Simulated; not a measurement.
Four-centre ligand exchange

Start structure (CH₇AlO₃, singlet), relaxed at PBE0-D4/def2-TZVP:

| atom | x (Å) | y (Å) | z (Å) |
| --- | --- | --- | --- |
| Al1 | 1.0597 | 0.6240 | 0.0503 |
| O2 | 0.6091 | 1.8491 | -1.0217 |
| O3 | 0.7830 | 0.9202 | 1.6907 |
| O4 | 1.8874 | -0.7230 | -0.5638 |
| H5 | -1.5732 | 0.3807 | -0.3992 |
| C6 | -1.6779 | -0.6665 | -0.1065 |
| H7 | 0.8046 | 1.7859 | -1.9548 |
| H8 | 1.0109 | 0.3153 | 2.3921 |
| H9 | 2.2587 | -1.4236 | -0.0327 |
| H10 | -1.8739 | -0.7274 | 0.9626 |
| H11 | -0.7786 | -1.2382 | -0.3537 |
| H12 | -2.5100 | -1.0966 | -0.6635 |

The step: AlH₃O₃ ([OH][Al]([OH])[OH]) + CH₄ → CH₅AlO₂ ([CH3][Al]([OH])[OH]) + H₂O (still joined by a long Al–O bond); bonds formed: Al1–C6, O2–H5; bonds broken: H5–C6; bonds weakened to dative contacts: Al1–O2. Basis: def2-TZVPP and def2-QZVPP; cores frozen in the correlated methods. Extrapolation: Hartree–Fock as exp(−7.88 √X), correlation as X^−2.97. Energies below are by CCSD(T) at an estimated basis limit (MP2 extrapolated from triple and quadruple zeta, plus CCSD(T) − MP2 in triple zeta).

Q: What are the electronic barrier and the energy of the step, from the start structure to the end structure? (Judge from chemistry; the value comes from the calculation.)

A: The calculation gives: Barrier 146.4 kJ/mol; step energy 57.4 kJ/mol (uphill); reverse barrier, their difference, 89.0 kJ/mol. Barrier and step energy count from the start structure, the reverse barrier from the end structure.

The saddle point: One imaginary mode of 1224i cm⁻¹.
```
  pair  start (Å)  saddle (Å)  end (Å)
Al1–C6       3.03        2.10     1.95
 O2–H5       2.70        1.21     0.96
Al1–O2       1.69        1.84     2.00
 H5–C6       1.09        1.47     3.05
```

Zero-point energy (harmonic, PBE0-D4): ZPE is 228.4 kJ/mol at the start and 220.7 kJ/mol at the saddle, so the barrier goes from 146.4 to 138.8 kJ/mol.

T1 diagnostic: at most 0.012.

Labels in which every atom is bracketed show which atoms are joined, not bond orders.

For scale, one of the runs: CCSD(T)/def2-TZVPP, 264 basis functions, launched by `dft run in.yaml --threads 8 --pin off --events-out ev --progress --plain --max-ram 19148MiB`. Time: 51 s of wall clock on 8 CPU threads of an Intel Xeon; the host was shared. Peak host memory: 6.8 GiB.
